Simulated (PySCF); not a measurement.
BaF$_{2}$, triplet, geometry from GFN2-xTB (such geometries of metal compounds can be far from the true shape) (a higher spin typed on purpose: for a closed-shell molecule this is an excited state) (core potentials on Ba); HF/def2-SVP, IEF-PCM(water) (PySCF).

A correct input:

The PySCF input:
```python
from pyscf import gto, scf, solvent

mol = gto.M(
    atom='''
Ba    0.000000    0.000000    0.000000
F    -0.000000   -0.000000   -2.065829
F     0.000000    0.000000    2.065829
''',
    basis='def2-svp',
    ecp={'Ba': 'def2-svp'},
    charge=0,
    spin=2,
    verbose=4,
)

mf = scf.UHF(mol)
mf = mf.PCM()
mf.with_solvent.method = 'IEF-PCM'
mf.with_solvent.eps = 78.3553
mf.kernel()
```

It converges to -223.69583 Eh.

Edit:
```diff
 mf.with_solvent.method = 'IEF-PCM'
-mf.with_solvent.eps = 78.3553
+mf.with_solvent.eps = 'water'
 mf.kernel()
```

Predict the outcome of the edited job.

Eps was given the solvent's name. The program stops before any SCF cycle: `TypeError: unsupported operand type(s) for -: 'str' and 'float'`.

Edit:
```diff
 mf.with_solvent.method = 'IEF-PCM'
-mf.with_solvent.eps = 78.3553
+mf.with_solvent.eps = 1.78
 mf.kernel()
```

What happens when this is run?

The optical dielectric constant of water was typed for the static one. The run ends without an error, but with the wrong result: -223.69254 Eh against -223.69583 Eh for the correct input (2.07 kcal/mol).
